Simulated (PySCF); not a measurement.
Job file and geometry (Å, from GFN2-xTB) of an NMR shielding run on SMILES CC[C@](C)(C[SeH])O[SiH3], C5H14OSeSi, PySCF 2.14.0, density-fitted response routines, GIAO PBE0/pcSseg-1 NMR shielding, non-relativistic, gas phase; density fitting, a coarse starting grid and PySCF grid level 2 are the driver's defaults:

```
$ OMP_NUM_THREADS=1 python probes_run.py task.json out

{"job": {"kind": "nmr", "xc": "PBE0", "basis": "pcSseg-1"}, "charge": 0, "multiplicity": 1}
C      1.855375     1.140293     0.447646
C      1.149783    -0.172589     0.755509
C     -0.019211    -0.501268    -0.189688
C     -0.647600    -1.828670     0.249256
C      0.432835    -0.655979    -1.650028
Se     0.493643     1.029802    -2.658761
O     -0.978301     0.526082    -0.160954
Si    -2.005871     1.034478     0.983477
H      1.130875     1.946478     0.361076
H      2.551519     1.383441     1.247029
H      2.415809     1.076898    -0.482637
H      0.742660    -0.129427     1.768451
H      1.863860    -0.998372     0.717409
H      0.053930    -2.645478     0.099728
H     -1.546796    -2.021938    -0.331235
H     -0.918087    -1.781143     1.301396
H      1.433677    -1.084731    -1.712450
H     -0.261277    -1.302499    -2.190637
H     -0.859556     1.413265    -2.362933
H     -2.538350     2.202979     0.299698
H     -1.329182     1.363671     2.241254
H     -3.030147     0.024095     1.266546
```

Question: Write the output of this run.

Answer: 
```
coarse grid: 79432 points
cycle   1  E = -2964.0971353132  dE = -2.485e-01  |g| = 9.743e-01  |ddm| = 4.159e+00
cycle   2  E = -2963.9688928667  dE =  1.282e-01  |g| = 1.169e+00  |ddm| = 1.648e+00
cycle   3  E = -2964.1993709508  dE = -2.305e-01  |g| = 2.734e-01  |ddm| = 1.288e+00
cycle   4  E = -2964.2117971133  dE = -1.243e-02  |g| = 5.880e-02  |ddm| = 2.441e-01
cycle   5  E = -2964.2124536613  dE = -6.565e-04  |g| = 1.463e-02  |ddm| = 5.723e-02
cycle   6  E = -2964.2125031415  dE = -4.948e-05  |g| = 2.274e-03  |ddm| = 1.424e-02
cycle   7  E = -2964.2125038928  dE = -7.513e-07  |g| = 8.092e-04  |ddm| = 2.168e-03
final grid: 167456 points
cycle   8  E = -2964.2125341371  dE = -1.338e-07  |g| = 9.582e-04  |ddm| = 3.825e-03
cycle   9  E = -2964.2125340367  dE =  1.004e-07  |g| = 1.160e-03  |ddm| = 1.761e-03
cycle  10  E = -2964.2125343516  dE = -3.149e-07  |g| = 5.340e-05  |ddm| = 9.724e-04
cycle  11  E = -2964.2125343523  dE = -6.830e-10  |g| = 1.527e-05  |ddm| = 7.265e-05
converged SCF energy = -2964.2125343523

GIAO shielding tensors (ppm)
atom      isotropic    diamagn.    paramagn.     s11        s22        s33       span
  0 C      172.682     245.931     -73.249    166.823    171.216    180.009     13.186
  1 C      147.879     249.082    -101.203    132.829    140.549    170.259     37.430
  2 C      115.537     241.596    -126.059     95.815    102.065    148.732     52.917
  3 C      153.130     249.302     -96.172    127.779    147.760    183.852     56.073
  4 C      145.291     248.693    -103.402    110.401    146.999    178.473     68.071
  5 Se    1859.685    2998.423   -1138.738   1586.213   1707.566   2285.277    699.064
  6 O      284.904     401.433    -116.530    249.553    287.832    317.327     67.774
  7 Si     399.074     881.503    -482.429    357.566    366.735    472.921    115.355
  8 H       30.011      30.687      -0.676     26.145     30.517     33.369      7.224
  9 H       30.720      28.577       2.143     25.591     27.673     38.898     13.307
 10 H       30.097      30.185      -0.088     23.918     31.558     34.816     10.898
 11 H       29.855      33.549      -3.694     25.703     29.214     34.646      8.943
 12 H       30.314      32.771      -2.457     25.976     29.491     35.476      9.501
 13 H       30.398      31.200      -0.802     26.718     28.055     36.421      9.704
 14 H       30.483      31.761      -1.278     27.066     27.936     36.447      9.381
 15 H       30.282      32.159      -1.877     26.642     28.193     36.011      9.369
 16 H       29.581      31.553      -1.972     24.282     28.902     35.559     11.277
 17 H       28.456      31.489      -3.033     20.328     29.562     35.480     15.152
 18 H       29.180      31.302      -2.121     18.766     28.057     40.718     21.953
 19 H       26.811      30.284      -3.473     22.386     25.344     32.702     10.316
 20 H       26.693      30.676      -3.983     22.647     25.237     32.195      9.548
 21 H       26.757      30.242      -3.485     22.800     24.844     32.626      9.825
```

Relativistic effects, spin–orbit coupling among them, are left out; they matter for Se and for the light atoms bonded to it.

Size and cost of the density-fitted run: 237 basis functions, 110 s wall time on 1 thread of an Arm Neoverse N1, shared host; peak memory 1 GiB.
